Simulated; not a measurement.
Values are calculated unless marked as measured or tabulated.
Ga10+, 21 electrons, occupied as [Ar] 3d3.

Level of theory: scalar-relativistic Kohn-Sham, r2SCAN, spin-polarised, spherical densities, finite nucleus; open shells are filled with parallel spins first; meta-GGA in the generalised Kohn-Sham scheme; Fermi nuclear charge, rms radius 3.9973 fm (a radial shooting solver on a logarithmic mesh with Libxc functionals).

Energy parts (eV):
total: -51815.729
kinetic: 52731.266
electron-nucleus: -119101.613
Hartree: 16381.033
exchange-correlation: -1826.414

Orbitals (lengths in bohr, moments of r in powers of bohr; r(max) is where P^2 peaks):
orbital  occ.  eigenvalue (eV)   r(max)
1s up       1        -10533.29  0.03179
1s down     1        -10533.31  0.03179
2s up       1        -1554.283   0.1823
2s down     1        -1549.416   0.1821
2p up       3        -1387.109   0.1466
2p down     3        -1383.466   0.1464
3s up       1        -400.2675   0.5429
3s down     1        -392.7917   0.5447
3p up       3        -347.4436   0.5376
3p down     3        -339.8149   0.5400
3d up       3        -263.7786   0.4709
3d down     0        -255.2191   0.4752
4s up       0        -158.8582    1.272
4s down     0        -154.1443    1.281
4p up       0        -141.6355    1.335
4p down     0        -136.9974    1.358
4d up       0        -115.7140    1.434

The highest occupied level is 3d up at -263.78 eV. The spin density at the nucleus is -1.070 e/bohr^3 (1s 0.014, 2s -6.130, 3s 5.046). The density falls to 0.001 e/bohr^3 at r = 1.71 bohr. The electron density at the nucleus is 2.858e+04 e/bohr^3 (large components only).

Timing: the run behind this took 0.19 s of wall time on one thread (processor not recorded).
